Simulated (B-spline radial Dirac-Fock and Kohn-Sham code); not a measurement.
**The U atom: differential elastic cross section for electrons at 7.77 keV**

Level of theory: relativistic (Dirac) partial waves in the static field of the Dirac-Fock atom with Furness-McCarthy exchange, without polarisation or absorption potentials; a radial B-spline solver.

```
θ (°)  dσ/dΩ (a₀²/sr)  Sherman function
    0             776             0.000
  0.5             705             0.000
    1             543             0.000
    2             254             0.000
    4            62.6             0.000
    8            9.15            -0.001
   12            2.75            -0.002
   16            1.20            -0.001
   24           0.371             0.013
   32           0.162             0.026
   45          0.0644            -0.032
   60          0.0341            -0.095
   75          0.0224             0.054
   90          0.0136             0.266
  105         0.00769             0.225
  120         0.00771            -0.263
  135          0.0147            -0.321
  150          0.0259            -0.193
  165          0.0361            -0.086
  180          0.0402             0.000
```

The total elastic cross section is 5.31 a₀², the first transport cross section 0.278 a₀² and the second, weighted with (3/2) sin²θ, 0.389 a₀². The mean deflection is ⟨1 − cos θ⟩ = 0.0524, and 1.7 % of the collisions scatter beyond 90°.

On this grid of angles the cross section has a minimum near 105°.

Values without a named source are computed, but for edge energies of neutral atoms, which are taken from tables.
